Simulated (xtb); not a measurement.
C2HCl2, SMILES Cl[C]=CCl (connectivity only; charge and spin as stated), charge +1, multiplicity 1. All values are semi-empirical tight-binding results from xtb (GFN2-xTB unless named), good for trends rather than for accurate numbers. Geometry optimised at GFN2-xTB. The multiplicity is an assumed one; other spin states were not compared. The isomer is the one that the SMILES or the coordinates give; other isomers of the formula were not compared.

Optimised geometry:

```xyz
5

Cl    -0.1534     2.1303     0.0000
C      0.2074     0.6222     0.0000
C      0.5969    -0.6006     0.0000
Cl    -0.2299    -2.0943     0.0000
H      1.6893    -0.7423     0.0000
```
Charge +1, spin multiplicity 1.

```yaml
point_group_as_xtb_finds_it: Cs
orbital_gap: 1.32 eV
zero_point_energy: 12.1 kcal/mol
G − E(el) at 298.15 K (modified RRHO): -5.7 kcal/mol
static polarisability (D4 model): 47.6 bohr³
solvation energy, GFN2-xTB/ALPB(water): -59.6 kcal/mol
solvation energy, GFN2-xTB/ALPB(thf): -53.5 kcal/mol
```

Task: Give the atomic charges and the Wiberg bond orders between heavy atoms. (The exact figures need the calculation; the answer reports its results.)

Result: charges (e) Cl1 0.38, C2 0.17, C3 0.05, Cl4 0.13, H5 0.28. Bond orders Cl1–C2 1.61, C2–C3 1.94, C3–Cl4 1.05.
